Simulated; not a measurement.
Values are calculated unless marked as measured or tabulated.
Charge is removed step by step from the 6p level of neutral curium, starting from [Rn] 5f7 6d1 7s2. Level of theory: scalar-relativistic Kohn-Sham, PBEsol, spin-unpolarised, spherical densities, finite nucleus; Fermi nuclear charge, rms radius 5.8153 fm (a radial shooting solver on a logarithmic mesh with Libxc functionals).

removed (e)	E - E(0) (eV)	eigenvalue (eV)	E minus straight line (eV)
0	0.000	-25.996	0.000
0.1	2.639	-26.876	-0.427
0.2	5.367	-27.783	-0.764
0.3	8.187	-28.713	-1.010
0.4	11.101	-29.663	-1.162
0.5	14.111	-30.632	-1.218
0.6	17.218	-31.619	-1.176
0.7	20.425	-32.620	-1.035
0.8	23.733	-33.637	-0.792
0.9	27.143	-34.667	-0.448
1	30.657	-35.711	0.000

Removing the whole electron costs 30.657 eV by Delta-SCF, against 25.996 eV from minus the eigenvalue at the starting occupation. Slater's transition state (half an electron removed) gives 30.632 eV. Integrating minus the eigenvalue over the occupation (Janak's theorem) gives 30.705 eV. In this scalar-relativistic scheme the density is built from large components alone, so the theorem holds only approximately. The mean slope of the eigenvalue, de/dn, is 9.71 eV per electron.

Run times: 11 timed runs behind this took 0.18 to 0.2 s of wall time each (median 0.19 s), on one thread (processor not recorded).
